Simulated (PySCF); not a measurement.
## What settings do to a single point of [ReO3F]−

The sound run of [ReO3F]− (doublet) uses PySCF 2.14.0, UKS PBE, Re def2-SVP with ECP60, O def2-SVP, F def2-SVP; non-relativistic Hamiltonian with scalar-relativistic core potentials where named; density fitting; no spin-orbit coupling, grid (50, 194), threshold 1e-8 Eh and 55 cycles, at the relaxed geometry:

```xyz
5

Re    0.0418    0.0618    0.0943
O     1.1780    0.7596    1.2222
O    -1.1838   -0.7493    1.0558
O     0.9928   -0.7919   -1.1104
F    -1.2372    0.7694   -1.2044
```

There Re1 has a Mulliken charge of 0.67 e and the dipole about the centre of mass is 0.65 D. Each run below changes one thing and starts from free metal ions and neutral atoms unless it says otherwise; with 55 cycles, smearing, a level shift and second-order steps follow where DIIS fails, and their cycles count. Energy shifts count from the sound run.

```
                                                       change    outcome  cycles  energy shift (eV)  largest force component (eV/Å)  charge on Re1 (e)  dipole about the centre of mass (D)
                                              threshold 0.001  converged      10             0.0230                            0.43               0.65                                 0.56
                          spin (2S) set to 9, limit 81 cycles  converged      27              22.39                            8.57              -0.62                                 1.57
                                       all coordinates × 0.94  converged      13               1.23                            4.83               0.58                                 0.36
start from a density of up to 30 smeared cycles (not counted)  converged      11             0.0000                            0.02               0.67                                 0.65
```

Q: How does the run with this change end: grid (30, 86)?

A: outcome converged, cycles 15, energy shift (eV) -0.0036, largest force component (eV/Å) 0.16, charge on Re1 (e) 0.67, dipole about the centre of mass (D) 0.65.

Unsound on purpose, so not properties of the compound: spin (2S) set to 9, limit 81 cycles.

Started from ions, an open shell can land on another state than the sound run's, and that then enters the shifts.

Forces carry noise of the integration grid, about 0.01 to 0.03 eV/Å.

Open shells may have lower solutions than the one found.

Timing: 7 timed runs behind this (inputs of 5 atoms) took 3.4 to 24 s of wall time each (median 4.5 s), on 2 threads of Arm Neoverse V1. The hosts were shared, so the times are rough.
